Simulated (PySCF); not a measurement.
## Polarisability and C₆ of At⁻ (astatine, charge -1)

[Rn], closed-shell 1S. Computed with PySCF 2.14 in aug-cc-pVTZ-DK3, with the spin-free X2C one-electron Hamiltonian (Gaussian nucleus). Coupled (time-dependent) response in atomic units; α is the mean over directions.

```tsv
method	mean α (bohr³)	C₆ (like pair)	S(−4)
PBE0	74.78	1210	1267
```

S(−4) is the Cauchy moment in α(ω) = α(0) + S(−4) ω² + …

α(iu) at PBE0:

| u (hartree) | α(iu) (bohr³) |
| --- | --- |
| 0 | 74.78 |
| 0.0500 | 71.81 |
| 0.100 | 64.64 |
| 0.200 | 48.22 |
| 0.300 | 35.39 |
| 0.500 | 20.49 |
| 0.750 | 12.06 |
| 1.00 | 8.021 |
| 1.50 | 4.415 |
| 2.00 | 2.862 |
| 3.00 | 1.518 |
| 5.00 | 0.6410 |

A single London oscillator, α(iu) = α/(1 + u²/ω²), gives C₆ = (3/4) ω α². Matching the computed C₆ needs ω = 4 × 1210 / (3 × 74.78²) = 0.289 hartree.

For an ion, C₆ is the dispersion term alone; charge-induced terms of lower order in 1/R come first.

Spin-orbit coupling, which splits the p, d and f shells strongly at this Z, is absent.
